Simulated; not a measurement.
Reaction (cleavage of the Si–Si bond): `FC[SiH]([SiH3])S` + `C[O][Al]([OH])[OH]` → `C[O][Al]([OH])[O][SiH3]` + `FC[SiH2]S`

Program: an electronic-structure code. Geometries: PBE0-D4/def2-TZVP. ΔE: electronic, gas phase. CCSD(T)/CBS is the MP2 limit (def2-TZVPP, def2-QZVPP) plus CCSD(T) − MP2 in def2-TZVPP, frozen cores. Each species was taken in one conformer, which may not be the lowest.

```json
{"species": "`FC[SiH]([SiH3])S`", "HF/def2-QZVPP energy (Eh)": "-1116.92327"}
{"species": "`C[O][Al]([OH])[OH]`", "HF/def2-QZVPP energy (Eh)": "-507.60661"}
{"species": "`C[O][Al]([OH])[O][SiH3]`", "HF/def2-QZVPP energy (Eh)": "-797.77506"}
{"species": "`FC[SiH2]S`", "HF/def2-QZVPP energy (Eh)": "-826.81004"}
```

(1) Work out ΔE.

Largest T1 diagnostic among the species: 0.012.

## Answers

(1) ΔE = (-797.77506) + (-826.81004) − (-1116.92327) − (-507.60661) = -0.05522 Eh = -145.0 kJ/mol. CCSD(T)/CBS gives -108.4 kJ/mol.

From PBE to PBE0 (25 % exact exchange), in def2-TZVPP and without D4, ΔE moves by −9.6 kJ/mol. In def2-TZVPP, CCSD(T) changes the Hartree–Fock value by +32.2 kJ/mol (the triples alone add +4.7 kJ/mol) and MP2 changes it by +26.9 kJ/mol.

Wall-clock times of runs on species here: PBE0-D4/def2-TZVP vibrational analysis (4 runs), 93 s to 3.3 min each. They ran on 2 to 4 threads of various AMD EPYC and Arm Neoverse processors, plus one NVIDIA H100 GPU for one of the runs. Shared hosts and GPUs; development build.
